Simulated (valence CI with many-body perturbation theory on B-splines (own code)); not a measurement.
# From CI to CI+MBPT in Cm XXV

Calculated by valence CI with perturbative core correlation (CI+MBPT): four valence electrons over a frozen Dirac-Fock core [Xe] 4f14, radial functions for each j: 9 s, 9 p, 10 d, 8 f, 5 g, 3 h, 1 i, with the one-electron correlation potential Σ1 (screened to all orders), the two-electron term Σ2, the three-electron term Σ3, Breit, model QED; selected single and double excitations, second order for the rest (own B-spline code, finite nucleus).

No measured spectrum was set against this ion. As an estimate, terms of the open shell hold to 2 to 4 % of their energy, and close levels can change places. Only levels of the ground parity were solved; by the run's estimate the other parity begins above the list, which can be wrong where configurations are misplaced.

Each rung adds one term. CI alone is the Dirac-Coulomb CI over the frozen core; QED comes last and gives the full result, which names the levels. Energies are above (5d3/2^4) J=0 on the same rung, in eV.

Levels are named by their leading jj configuration (3d3/2^4 stands for four electrons in 3d with j = 3/2), which in mixed levels can hold well under half, so a name can repeat and another be missing. Letters in brackets count levels of one name in rising energy.

| Level | CI alone | + Σ1 | + Σ2 | + Σ3 | + Breit | Full |
| --- | --- | --- | --- | --- | --- | --- |
| (5d3/2^3 5d5/2) J=1 | 11.753 | 11.923 | 11.971 | 12.013 | 11.800 | 11.834 |
| (5d3/2^3 5d5/2) J=4 | 15.156 | 15.330 | 15.151 | 15.140 | 14.902 | 14.936 |
| (5d3/2^3 5d5/2) J=2 | 15.321 | 15.504 | 15.423 | 15.427 | 15.192 | 15.228 |
| (5d3/2^3 5d5/2) J=3 | 16.261 | 16.443 | 16.268 | 16.248 | 16.015 | 16.050 |
| (5d3/2^2 5d5/2^2) J=0 [a] | 25.711 | 26.049 | 26.236 | 26.237 | 25.819 | 25.887 |
| (5d3/2^2 5d5/2^2) J=2 [a] | 26.015 | 26.345 | 26.393 | 26.418 | 26.006 | 26.072 |
| (5d3/2^2 5d5/2^2) J=4 [a] | 26.762 | 27.105 | 27.053 | 27.082 | 26.637 | 26.706 |
| (5d3/2^2 5d5/2^2) J=3 [a] | 27.035 | 27.377 | 27.313 | 27.316 | 26.883 | 26.951 |
| (5d3/2^2 5d5/2^2) J=5 | 28.426 | 28.769 | 28.539 | 28.536 | 28.080 | 28.148 |
| (5d3/2^2 5d5/2^2) J=1 | 28.968 | 29.314 | 29.327 | 29.314 | 28.880 | 28.949 |
| (5d3/2^2 5d5/2^2) J=6 | 29.432 | 29.779 | 29.451 | 29.457 | 28.983 | 29.052 |
| (5d3/2^2 5d5/2^2) J=3 [b] | 30.106 | 30.447 | 30.281 | 30.242 | 29.807 | 29.874 |
| (5d3/2^2 5d5/2^2) J=4 [b] | 30.420 | 30.767 | 30.581 | 30.510 | 30.057 | 30.125 |
| (5d3/2^2 5d5/2^2) J=2 [b] | 30.495 | 30.840 | 30.745 | 30.708 | 30.269 | 30.337 |
| (5d3/2^2 5d5/2^2) J=2 [c] | 33.276 | 33.622 | 33.719 | 33.650 | 33.221 | 33.290 |
| (5d3/2^2 5d5/2^2) J=4 [c] | 34.652 | 35.005 | 34.746 | 34.671 | 34.223 | 34.293 |
| (5d3/2^2 5d5/2^2) J=2 [d] | 37.305 | 37.663 | 37.514 | 37.381 | 36.942 | 37.013 |
| (5d3/2^2 5d5/2^2) J=0 [b] | 40.454 | 40.836 | 40.934 | 40.797 | 40.341 | 40.416 |
| (5d3/2 5d5/2^3) J=4 [a] | 40.890 | 41.394 | 41.483 | 41.466 | 40.824 | 40.926 |
| (5d3/2 5d5/2^3) J=3 [a] | 41.016 | 41.522 | 41.674 | 41.649 | 41.013 | 41.115 |
| (5d3/2 5d5/2^3) J=1 [a] | 42.112 | 42.616 | 42.850 | 42.794 | 42.165 | 42.267 |
| (5d3/2 5d5/2^3) J=5 | 42.825 | 43.339 | 43.279 | 43.252 | 42.583 | 42.686 |
| (5d3/2 5d5/2^3) J=6 | 43.244 | 43.760 | 43.589 | 43.579 | 42.898 | 43.001 |
| (5d3/2 5d5/2^3) J=2 [a] | 44.353 | 44.863 | 45.003 | 44.954 | 44.313 | 44.415 |
| (5d3/2 5d5/2^3) J=3 [b] | 45.050 | 45.561 | 45.583 | 45.488 | 44.839 | 44.941 |
| (5d3/2 5d5/2^3) J=0 | 47.124 | 47.620 | 47.573 | 47.322 | 46.700 | 46.800 |
| (5d3/2 5d5/2^3) J=1 [b] | 48.136 | 48.649 | 48.706 | 48.584 | 47.955 | 48.057 |
| (5d3/2 5d5/2^3) J=3 [c] | 48.321 | 48.837 | 48.827 | 48.705 | 48.060 | 48.163 |
| (5d3/2 5d5/2^3) J=4 [b] | 48.741 | 49.255 | 49.243 | 49.118 | 48.467 | 48.569 |
| (5d3/2 5d5/2^3) J=2 [b] | 49.504 | 50.016 | 49.967 | 49.793 | 49.157 | 49.259 |
| (5d5/2^4) J=4 | 57.098 | 57.775 | 58.135 | 58.054 | 57.195 | 57.332 |

Question: How does the ionisation energy move along the ladder, and which term matters most?

Answer: CI alone 655.38, + Σ1 657.68, + Σ2 659.29, + Σ3 659.30, + Breit 658.86, + QED 658.93 eV. The largest step is Σ1, 2.30 eV. NIST lists 657 ± 4 eV (theoretical).

Cost: the run behind this needed 2.7 min of wall time on one thread of Arm Neoverse V2. The host was shared with other jobs, which can slow a run.
